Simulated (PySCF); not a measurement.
**Telling isomers of C6H6F2 apart by NMR**

All values are calculated (PySCF 2.14): GIAO PBE0/pcSseg-1 shieldings, J: B3LYP/pcJ-1 (spin–dipole term left out of most H,H and C,H couplings), PBE0-D3(BJ)/def2-SVP structure. No solvent, fast rotation and ring inversion assumed for equivalent nuclei, non-relativistic, a single conformation.

δ = σ(ref) − σ, references computed at the same level: ¹H, ¹³C vs TMS. Multiplet labels drop J under 1 Hz and among equivalent protons, and merge close values. Unscaled 3J(H,H) run several per cent high. One-bond C–F couplings are unscaled and too large by tens of Hz. Shifts are as computed. Against solution values, carbons near 30 ppm lie about +2 ppm off and those near 130 ppm about +5 ppm. Of 1211 compounds with measured shifts, 218 miss one by over three times the rms of a fit or turn the order of signals round; such compounds aren't used in these exercises.

(1) Tabulate the signals of `FC1=C[C@@H](F)C=CC1`, `FC1=C(F)CCC=C1`, `C=C/C=C/C=C(F)F`, `CCC=C1C(F)=C1F` and their relative energies.

(2) What is the quickest way to tell FC1=C[C@@H](F)C=CC1 from FC1=C(F)CCC=C1?

(3) What is the quickest way to tell FC1=C(F)CCC=C1 from C=C/C=C/C=C(F)F?

(4) What is the quickest way to tell FC1=C[C@@H](F)C=CC1 from CCC=C1C(F)=C1F?

Answers

(1) 
| SMILES | carbon types | δC | δH | E rel. (kcal/mol) |
| --- | --- | --- | --- | --- |
| FC1=C[C@@H](F)C=CC1 | 1×C 4×CH 1×CH2 | 169.2, 134.3, 132.4, 107.5, 84.5, 30.3 | 6.19 (m, 1H), 5.96 (m, 1H), 5.68 (m, 1H), 5.64 (m, 1H), 2.80 (m, 1H), 2.72 (m, 1H) | 0.0 |
| FC1=C(F)CCC=C1 | 2×C 2×CH 2×CH2 | 150.3, 147.5, 130.4, 129.9, 27.1, 26.8 | 6.06 (m, 1H), 5.66 (m, 1H), 2.39 (m, 2H), 2.23 (m, 2H) | 3.7 |
| C=C/C=C/C=C(F)F | 1×C 4×CH 1×CH2 | 166.8, 145.4, 138.1, 130.2, 124.4, 87.7 | 6.46 (m, 1H), 6.22 (m, 1H), 6.14 (m, 1H), 5.43 (dq, 1H), 5.37 (dq, 1H), 4.92 (m, 1H) | 15.2 |
| CCC=C1C(F)=C1F | 3×C 1×CH 1×CH2 1×CH3 | 126.7, 123.2, 122.4, 78.2, 26.9, 18.6 | 3.85 (ddt, 1H), 1.96 (quint, 2H), 0.99 (t, 3H) | 68.9 |

Energies are electronic energies at PBE0/pcSseg-1 on these geometries, without zero-point or thermal terms, each for the one conformer computed, which needn't be the lowest.

(2) Both give the same number of carbon signals, but DEPT or the intensities differ. The first has an allylic sp3 CH bonded to F at 84.5 ppm, the second a fully substituted alkene carbon (C) at 147.5 ppm. Their most deshielded carbons lie at 169.2 and 150.3 ppm.

(3) Both give the same number of carbon signals, but DEPT or the intensities differ. The first has an allylic sp3 CH2 at 27.1 ppm, the second a terminal =CH2 carbon at 124.4 ppm. Their most deshielded carbons lie at 150.3 and 166.8 ppm. In the proton spectra the most deshielded non-exchanging signals are 6.06 (m, 1H) and 6.46 (m, 1H).

(4) Both give the same number of carbon signals, but DEPT or the intensities differ. The first has an alkene CH at 134.3 ppm, the second a methyl carbon (CH3) at 18.6 ppm. Their most deshielded carbons lie at 169.2 and 126.7 ppm. In the proton spectra the most deshielded non-exchanging signals are 6.19 (m, 1H) and 3.85 (ddt, J = 10.5, 8.7, 8.6 Hz, 1H).

Wall-clock times with 14 atoms in the input: PBE0/pcSseg-1 NMR shielding (4 runs), 13 to 36 s each; B3LYP/pcJ-1 indirect spin-spin coupling (4 runs), 31 s to 2.1 min each. They ran on one thread of various AMD EPYC and Arm Neoverse processors. Each time covers all that its run computed. The hosts were shared with other jobs, which can slow a run.
